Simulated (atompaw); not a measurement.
**uranium: PAW (atompaw) pseudisation with PBE, scalar-relativistic reference atom.**

atompaw 4.2.0.5 input, output lines left out:

```
U 92
GGA-PBE scalarrelativistic loggrid 2001 logderivrange -6 5 276
7 7 6 5 0 0
7 1 0
6 2 1
5 3 3
0 0 0
c
c
c
c
c
v
v
c
c
c
c
v
v
c
c
c
v
c
v
3
3.00 2.50 2.45 2.00
n
n
y
0.15
n
y
0.25
n
custom rrkj vanderbiltortho besselshape
4 0 troulliermartins
2.60
3.00
2.35
3.00
3.00
3.00
1.55
3.00
```

All-electron outer shells of the reference configuration (PBE, scalar-relativistic, ld1.x):

```csv
shell,level (eV),outermost node (bohr),outermost maximum (bohr)
5p,-207.22,0.41,0.71
5d,-98.98,0.43,0.80
6s,-47.86,0.78,1.35
6p,-23.24,0.89,1.61
7s,-4.23,1.75,3.50
5f,-3.34,0.44,1.05
6d,-2.33,1.07,2.41
7p,-1.15,2.22,4.97
```

(1) Is a potential produced?

Results:

(1) No. atompaw 4.2.0.5 stopped with "atompaw: The overlap operator has at least one negative eigenvalue!": the overlap operator built from these waves and projectors is not positive definite.

Timing: the atompaw run behind this lasted 19 s of wall time on one thread (processor not recorded).
